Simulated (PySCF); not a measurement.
C₄H₁₀Mg (SMILES [CH3][Mg][CH](C)C), singlet, at a fixed, unrelaxed geometry that is strongly bent at Mg. Free dialkylmagnesium molecules are close to linear at Mg, so the dipole moment, charges and orbital energies here belong to the bent structure, not to the equilibrium one.

PySCF was given this input:
```python
from pyscf import gto, scf, dft
from pyscf.prop import polarizability

mol = gto.M(
    atom='''
Mg    0.640700    0.544500    1.228000
C    -0.515400    2.094000    2.136000
H    -1.187400    1.666700    2.881400
H    -1.127300    2.511900    1.338500
H     0.029800    2.911200    2.605000
C    -0.104100   -0.539300   -0.454800
C     0.198900   -2.030800   -0.336100
C     0.494700    0.018400   -1.742100
H    -1.197800   -0.414400   -0.510700
H    -0.176200   -2.585300   -1.207700
H     1.275600   -2.208000   -0.274200
H    -0.273600   -2.451300    0.555500
H     0.254600    1.080300   -1.847300
H     0.104900   -0.504100   -2.624400
H     1.582600   -0.093700   -1.747100
''',
    basis='6-31g',
    charge=0,
    spin=0,
    verbose=4,
)

mf = dft.RKS(mol)
mf.xc = 'pbe0'
mf.kernel()
alpha = mf.Polarizability().polarizability()[2, 2]
print('alpha_zz =', alpha)
```

### Question
Predict the nuclear repulsion energy from PySCF with PBE0/6-31G, polarisability.

### Answer
192.5635 Eh

### Question
Predict the HOMO energy from PBE0/6-31G, polarisability.

### Answer
-5.29 eV

### Question
What dipole moment does PBE0/6-31G, polarisability give?

### Answer
2.81 D

### Question
Give the Mulliken (on the basis functions themselves) charges in atom order at the level PBE0/6-31G, polarisability.

### Answer
Mg1 0.78, C2 -0.89, H3 0.16, H4 0.17, H5 0.16, C6 -0.48, C7 -0.48, C8 -0.48, H9 0.16, H10 0.15, H11 0.15, H12 0.15, H13 0.16, H14 0.15, H15 0.15

### Question
What is the computed number of basis functions (PBE0/6-31G, polarisability)?

### Answer
69

### Question
What HOMO-LUMO gap does PBE0/6-31G, polarisability give?

### Answer
3.70 eV
